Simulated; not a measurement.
Reactions of C₂H₅FSSi (`C=C(F)[SiH2]S`).

Calculated with an electronic-structure code (gas phase, PBE0-D4/def2-TZVP geometries, no zero-point term in ΔE). CBS: MP2 limit from def2 TZ/QZ plus the TZ coupled-cluster correction, frozen cores. This one scheme is used for every species. Functionals use def2-TZVPP. For Se outer-core shells are correlated without core-valence functions, which leaves a few kJ/mol of doubt a bond. Scalar relativity is left out up to krypton. Each species was taken in one conformer, which may not be the lowest. Close contacts that the SMILES don't draw, and that count in the energies: Al···F 2.08 Å in `C=C(F)[SiH2][O][AlH2]`.

| reaction | PBE0-D4 (kcal/mol) | CCSD(T)/CBS(def2) (kcal/mol) |
| --- | --- | --- |
| `C=C(F)[SiH2]S` + HCl → `C=C(F)[SiH2]Cl` + H₂S | -8.1 | -8.8 |
| `C=C(F)[SiH2]S` + `CCC[O][AlH2]` → `C=C(F)[SiH2][O][AlH2]` + `CCCS` | -23.9 | -27.9 |
| `C=C(F)[SiH2]S` + `C=C=CO` → `C=C=C(O)[SiH2]S` + `C=CF` | -3.1 | -2.9 |
| `C=C(F)[SiH2]S` + H₂O → `O[SiH2]S` + `C=CF` | -23.3 | -24.0 |
| `C=C(F)[SiH2]S` + H₂Se → `C=C(F)[SiH2][SeH]` + H₂S | -1.3 | -1.6 |
| `C=C(F)[SiH2]S` → `C=C(F)S[SiH3]` | 8.6 | 9.9 |
| `C=C(F)[SiH2]S` + `S=CS` → `S=C[SiH2]S` + `C=C(F)S` | 10.2 | 8.7 |
| `C=C(F)[SiH2]S` → `C=CF` + `[SiH]S` | 39.1 | 38.0 |
| `C=C(F)[SiH2]S` + `[OH][AlH2]` → `C=C(F)[SiH2][O][AlH2]` + H₂S | -15.1 | -18.6 |
| `C=C(F)[SiH2]S` + NH₃ → `C=C(F)[SiH2]N` + H₂S | 3.1 | 1.7 |

Largest T1 diagnostic: 0.018, for `S=CS`.

Wall times of runs on species here (2 to 14 atoms): PBE0-D4/def2-TZVPP single point (22 runs), 0.2 to 5.5 s each; CCSD(T)/def2-TZVPP single point (22 runs), 0.25 s to 6.3 min each. They ran on 2 to 4 threads of various AMD EPYC, Arm Neoverse and Intel Xeon processors (where recorded). Some hosts were shared with other jobs. The program was a development build.
